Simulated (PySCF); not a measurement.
PySCF was given this input:
```python
from pyscf import gto, scf, dft

mol = gto.Mole()
mol.atom = '''
    C     2.503971    0.008192    0.186465
    C     1.273678   -0.267739   -0.107278
    C     0.036780   -0.542101   -0.380943
    C    -1.127021   -0.174694    0.497261
    C    -2.096308    0.749073   -0.237381
    H     3.124275   -0.678239    0.741354
    H     2.967963    0.932855   -0.119321
    H    -0.212774   -1.054380   -1.302182
    H    -1.652589   -1.088591    0.790151
    H    -0.762261    0.313591    1.402669
    H    -2.941289    0.998027    0.400887
    H    -2.474065    0.268872   -1.137911
    H    -1.595864    1.671477   -0.524394
'''
mol.basis = 'sto-3g'
mol.charge = 0
mol.spin = 0
mol.verbose = 4
mol.max_memory = 1800
mol.build()

mf = dft.RKS(mol)
mf.xc = 'r2scan'
mf = mf.density_fit(auxbasis='def2-universal-jkfit')
mf.kernel()
```

Problem. What does this run give for the HOMO-LUMO gap, number of basis functions, nuclear repulsion energy, HOMO energy, dipole moment, Mulliken (on the basis functions themselves) charges in atom order?

Solution. 
```
Item                                                                                                                                                                                     Result
------------------------------------------------------------------  ---------------------------------------------------------------------------------------------------------------------------
HOMO-LUMO gap                                                                                                                                                                           7.21 eV
number of basis functions                                                                                                                                                                    33
nuclear repulsion energy                                                                                                                                                            154.7000 Eh
HOMO energy                                                                                                                                                                            -4.48 eV
dipole moment                                                                                                                                                                            0.43 D
Mulliken (on the basis functions themselves) charges in atom order  C1 -0.21, C2 0.00, C3 -0.12, C4 -0.14, C5 -0.23, H6 0.10, H7 0.10, H8 0.09, H9 0.09, H10 0.09, H11 0.08, H12 0.08, H13 0.08
```
